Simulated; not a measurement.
Species: CH3B2N (charge 0, multiplicity 1), formula CH3B2N.

Task: How many basis functions does the program with frozen-core CCSD(T)/cc-pVTZ // PBE0-D3(BJ)/def2-TZVP use, how many core orbitals are frozen, and how many electrons are correlated?

Result: 162 basis functions and 4 frozen orbitals, which leaves 18 correlated electrons. Core time is of the order of seconds.
